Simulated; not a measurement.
System: C$_{4}$H$_{6}$B, net charge 0, doublet state. It need not be the lowest isomer of its formula. 
Coordinates optimised at B3LYP-D3(BJ)/def2-TZVP:
```
B
C 1 1.4961
C 2 1.2719 1 165.31
C 1 1.5711 2 120.69 3 3.06
H 4 1.0890 1 114.50 2 -24.01
H 4 1.0921 5 109.79 1 126.69
H 4 1.0980 5 107.04 6 115.21
C 1 1.5772 2 118.43 3 -177.23
H 8 1.0888 1 115.29 2 -18.64
H 8 1.0927 9 109.62 1 125.87
H 8 1.0976 9 107.49 10 115.33
```
Charge 0, spin multiplicity 2.

Basis-set convergence of Hartree-Fock and CCSD(T) correlation energies (hartree) with the program. Correlated levels leave the core frozen unless marked. Open shells are spin-unrestricted. Spin-orbit coupling is left out. No relativistic terms.

The T1 diagnostic of CCSD in the largest basis is 0.064, which is high, so the coupled-cluster rows are less sure than usual.

```json
[
 {"basis": "cc-pVDZ", "functions": "100", "E(HF)": "-179.53465", "E(corr, CCSD(T))": "-0.65575"},
 {"basis": "cc-pVTZ", "functions": "234", "E(HF)": "-179.58250", "E(corr, CCSD(T))": "-0.78439"},
 {"basis": "cc-pVQZ", "functions": "455", "E(HF)": "-179.59357", "E(corr, CCSD(T))": "-0.82252"}
]
```

Extrapolating the two largest sets (X = 3 and 4) as X^-3: E(corr) = (64·(-0.82252) - 27·(-0.78439))/37 = -0.8503 Eh, an estimate of the basis-set limit. The largest set recovers 96.7 % of it, the smallest 77.1 %.
